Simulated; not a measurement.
Reactions of `CC[CH2][AlH][CH3]`.

Isolated molecules relaxed with PBE0-D4/def2-TZVP; ΔE leaves out vibrations. CBS: MP2 limit from def2 TZ/QZ plus the TZ coupled-cluster correction, frozen cores. This one scheme is used for every species, atoms too. For atomizations the MP2-based limit and the directly extrapolated one differ by several kJ/mol either way, and by 10 to 25 for some Ge, Se and Sn compounds, so smaller differences from it don't rank the levels. Double bonds are as drawn, so ΔE can hold a change between cis and trans. Functionals use def2-TZVPP. B3LYP here is the variant with VWN-RPA as its local correlation; programs differ in this. Open shells (•) are unrestricted, without spin–orbit coupling. Spin–orbit coupling would lower the free atoms: a little for Al, C. Each species was taken in one conformer, which may not be the lowest.

```
                                                                reaction  B3LYP-D4 (kJ/mol)  HF/CBS(def2) (kJ/mol)  ωB97X-V (kJ/mol)  CCSD(T)/CBS(def2) (kJ/mol)
             `CC[CH2][AlH][CH3]` + `N=C=O` → `[CH3][AlH][N]=C=O` + `CCC`               -170                   -200              -168                        -168
                        `CC[CH2][AlH][CH3]` + H₂ → `CC[CH2][AlH2]` + CH₄                -25                    -52               -26                         -22
             `CC[CH2][AlH][CH3]` + `C#CO` → `C#CO[CH2][AlH][CH3]` + `CC`                  8                     15                 5                          11
                     `CC[CH2][AlH][CH3]` + HCl → `CCCCl` + `[CH3][AlH2]`                 42                     27                40                          45
                                `CC[CH2][AlH][CH3]` → `CC(C)[CH2][AlH2]`                 40                     35                36                          37
                 `CC[CH2][AlH][CH3]` + `FCS` → `[CH3][AlH][S]CF` + `CCC`               -130                   -140              -129                        -132
                                `CC[CH2][AlH][CH3]` → Al• + 4 C• + 11 H•               5899                   4510              5906                        5897
`CC[CH2][AlH][CH3]` + `B/C=C/[SiH3]` → `CB/C=C/[SiH3]` + `CC[CH2][AlH2]`                 -4                     -7                -5                          -3
                  `CC[CH2][AlH][CH3]` + HCl → `[CH3][AlH][CH2]CCl` + CH₄                 -3                     -3                 2                           3
       `CC[CH2][AlH][CH3]` + `O[SiH2]O` → `[CH3][AlH][O][SiH2]O` + `CCC`               -184                   -208              -179                        -180
```

Largest T1 diagnostic: 0.018, for Al•.

Wall-clock times of runs on species here (2 to 16 atoms): PBE0-D4/def2-TZVPP single point (21 runs), 0.05 to 12 s each; B3LYP-D4/def2-TZVPP single point (21 runs), 0.1 to 15 s each; wB97X-V/def2-TZVPP single point (21 runs), 0.15 to 22 s each; PBE0-D4/def2-TZVP relaxation (21 runs), 0.15 s to 2.6 min each; PBE0-D4/def2-TZVP vibrational analysis (17 runs), 0.15 s to 8.3 min each; CCSD(T)/def2-TZVPP single point (21 runs), 0.1 s to 27 min each. They ran on 2 to 4 threads of various AMD EPYC, Arm Neoverse and Intel Xeon processors (where recorded). Some hosts were shared, and the program was a development build.
